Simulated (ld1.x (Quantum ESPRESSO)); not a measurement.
Pseudopotential generation for silver: ultrasoft, PBE, scalar-relativistic.

ld1.x (Quantum ESPRESSO) 7.5 input, shortened:

```
&input
   title='Ag', zed=47., rel=1, dft='PBE', iswitch=3,
   config='[Kr] 4d10 5s0.5 5p0'
 /
 &inputp
   pseudotype=3, tm=.true., lloc=-1, rcloc=1.90,
   nlcc=.false.,
   which_augfun='PSQ', rmatch_augfun=1.20
 /
6
4S  1  0   2.00   0.00  1.20  1.35  0.0
5S  2  0   0.50   0.00  1.20  1.35  0.0
4P  2  1   6.00   0.00  1.35  1.55  0.0
5P  3  1   0.00   0.00  1.35  1.55  0.0
4D  3  2  10.00   0.00  1.60  2.15  0.0
4D  3  2   0.00   4.20  1.60  2.15  0.0
 &test
   configts(1)='4s2 4p6 4d10 5s0.5 5p0'
 /
```

Q: Is a potential produced?

A: No. ld1.x (Quantum ESPRESSO) 7.5 stopped with "chargeps: negative rho": the spherical valence density built from the smooth waves and the augmentation charge turned negative at some radius.

Run time: the calculation behind this lasted 0.15 s of wall time on one thread (processor not recorded).
